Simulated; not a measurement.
`BC(=C)C[SiH3]` + `[SiH3][SiH3]` → `[SiH3][SiH2][SiH3]` + `BC(=C)C`  (formal exchange of groups at the Si–C bond)

Gas-phase electronic energies from the program, PBE0-D4/def2-TZVP geometries. CCSD(T)/CBS is the MP2 limit (def2-TZVPP, def2-QZVPP) plus CCSD(T) − MP2 in def2-TZVPP, frozen cores. DFT in def2-TZVPP. Each species was taken in one conformer, which may not be the lowest.

Question: Is it downhill or uphill in electronic energy at CCSD(T)/CBS, and by how much? (Best estimate.)

Answer: the program gave: Downhill: ΔE = -0.12 eV.

Question: What do these levels give: LDA (SPW92), revPBE-D4, r2SCAN0-D4, BHLYP-D4, ωB97X-V, PBE0, LC-ωPBE, MP2/def2-SVP, CCSD/def2-SVP, SCS-MP2/def2-QZVPP, MP2/CBS(def2), CCSD/CBS(def2)? (Best estimate.)

Answer: The calculation gave: LDA (SPW92) -0.18, revPBE-D4 -0.20, r2SCAN0-D4 -0.16, BHLYP-D4 -0.11, ωB97X-V -0.13, PBE0 -0.23, LC-ωPBE -0.17, MP2/def2-SVP -0.07, CCSD/def2-SVP -0.13, SCS-MP2/def2-QZVPP -0.05, MP2/CBS(def2) -0.05, CCSD/CBS(def2) -0.12 eV.

Question: What do rigid-rotor, harmonic-oscillator terms from PBE0-D4/def2-TZVP frequencies (298.15 K, 1 bar) make of the CCSD(T)/CBS value? (An estimate is asked.)

Answer: the program gave: ΔZPE = +0.06 eV, ΔH = -0.05 eV, ΔS = 22 J/(mol·K), ΔG = -0.11 eV.

Largest T1 diagnostic among the species: 0.013.

From BLYP to BHLYP (50 % exact exchange), in def2-TZVPP and without D4, ΔE moves by +0.06 eV. The D4 term adds +0.03 eV with B3LYP and +0.02 eV with PBE0; it sums over pairs of atoms, weighted by their polarisabilities, and B3LYP, whose exchange is more repulsive, gets the larger term. Leaving LDA and LC-ωPBE aside and taking each functional with its dispersion term where it has one, the values, not all of them listed here, spread over 0.15 eV, from PBE-D4 to ωB97M-V. LDA lies +0.06 eV from PBE without D4.

B3LYP here is the variant with VWN-RPA as its local correlation; programs differ in this.

Wall times of runs on species here (8 to 14 atoms): revPBE-D4/def2-TZVPP single point (4 runs), 0.9 to 2.4 s each; CCSD(T)/def2-SVP single point (4 runs), 0.6 to 3 s each; LC-wPBE/def2-TZVPP single point (3 runs), 1.1 to 2.5 s each; B97M-V/def2-TZVPP single point (4 runs), 3 to 10 s each; PBE0-D4/def2-TZVP relaxation (4 runs), 6 to 25 s each; PBE0-D4/def2-TZVP vibrational analysis (4 runs), 20 s to 3.2 min each. They ran on 2 to 4 threads of Arm Neoverse V2 or Intel Xeon 6975P-C (where recorded). Some hosts were shared, and the program was a development build.
